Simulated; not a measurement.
Reaction (formal exchange of groups at the Si–Ga bond): `N[SiH2][GaH2]` + `CCN` → `NCC[SiH2]N` + `[GaH3]`

Program: an electronic-structure code. Geometries: PBE0-D4/def2-TZVP. ΔE: electronic, gas phase. CCSD(T)/CBS is the MP2 limit (def2-TZVPP, def2-QZVPP) plus CCSD(T) − MP2 in def2-TZVPP, frozen cores. Functionals use def2-TZVPP. For Ga outer-core shells are correlated without core-valence functions, which leaves a few kJ/mol of doubt a bond. Scalar relativity is left out up to krypton. One conformer a species, not always the lowest.

`N[SiH2][GaH2]`:

Z-matrix (Å, degrees):
```
Si
Ga 1 2.410
N 1 1.728 2 109.2
H 1 1.502 2 108.3 3 -126.1
H 1 1.491 2 111.5 3 119.0
H 2 1.578 1 121.0 3 17.9
H 2 1.574 1 121.9 3 -163.1
H 3 1.008 1 120.3 2 177.5
H 3 1.007 1 119.3 2 -39.4
```

`CCN`:

Z-matrix (Å, degrees):
```
C
C 1 1.521
H 1 1.094 2 110.9
H 1 1.094 2 111.5 3 120.1
H 1 1.094 2 110.9 3 -119.7
N 2 1.454 1 115.8 3 59.8
H 2 1.095 1 109.6 3 -178.0
H 2 1.095 1 109.6 3 -62.3
H 6 1.013 2 110.3 1 -58.7
H 6 1.013 2 110.3 1 58.7
```

`NCC[SiH2]N`:

Z-matrix (Å, degrees):
```
C
C 1 1.518
N 1 1.457 2 111.1
H 1 1.096 2 109.4 3 -118.5
H 1 1.102 2 109.0 3 125.5
Si 2 1.877 1 114.4 3 175.9
H 2 1.098 1 109.9 3 -62.0
H 2 1.097 1 109.4 3 54.2
H 3 1.013 1 110.8 2 178.1
H 3 1.013 1 110.0 2 60.1
N 6 1.720 2 116.6 1 61.1
H 6 1.490 2 108.2 1 -58.8
H 6 1.489 2 107.8 1 -178.1
H 11 1.006 6 121.0 2 -77.0
H 11 1.006 6 121.3 2 72.8
```

`[GaH3]`:

Z-matrix (Å, degrees):
```
Ga
H 1 1.568
H 1 1.568 2 120.0
H 1 1.568 2 120.0 3 -179.9
```

| level | ΔE (kcal/mol) |
| --- | --- |
| ωB97X-V | 3.5 |
| ωB97M-V | 2.8 |
| PBE0 | 6.1 |
| SCS-MP2/def2-TZVPP | 2.8 |
| CCSD(T)/def2-TZVPP | 3.8 |
| MP2/def2-QZVPP | 2.6 |
| SCS-MP2/def2-QZVPP | 2.8 |
| CCSD/CBS(def2) | 4.2 |

Question: What does CCSD(T)/CBS give? (An estimate is asked.)

Answer: the program gave: +4.2 kcal/mol. The listed levels differ from it by -0.7, -1.4, 1.9, -1.4, -0.4, -1.6, -1.4, 0.0 kcal/mol.

Largest T1 diagnostic among the species: 0.013.

From PBE to PBE0 (25 % exact exchange), in def2-TZVPP and without D4, ΔE moves by −1.0 kcal/mol. The D4 term adds −0.9 kcal/mol with B3LYP and −0.6 kcal/mol with PBE0; it sums over pairs of atoms, weighted by their polarisabilities, and B3LYP, whose exchange is more repulsive, gets the larger term.

B3LYP here is the variant with VWN-RPA as its local correlation; programs differ in this.

CCSD(T)/CBS has its own doubt, a few kJ/mol and more with outer-core shells, so smaller differences from it don't rank the levels.

Wall times of runs on species here (4 to 15 atoms): PBE0-D4/def2-TZVPP single point (4 runs), 0.75 to 4 s each on 2 to 4 threads; wB97X-V/def2-TZVPP single point (4 runs), 2 to 11 s each on 2 to 4 threads; wB97M-V/def2-TZVPP single point (4 runs), 2.8 to 16 s each on 2 to 4 threads; PBE0-D4/def2-TZVP relaxation (4 runs), 2.3 to 54 s each on 2 to 4 threads; CCSD(T)/def2-QZVPP single point, 29 s on 2 threads; PBE0-D4/def2-TZVP vibrational analysis (3 runs), 14 s to 1.8 min each on 2 threads. They ran on Arm Neoverse V1 or Arm Neoverse V2 (where recorded). Some hosts were shared, and the program was a development build.
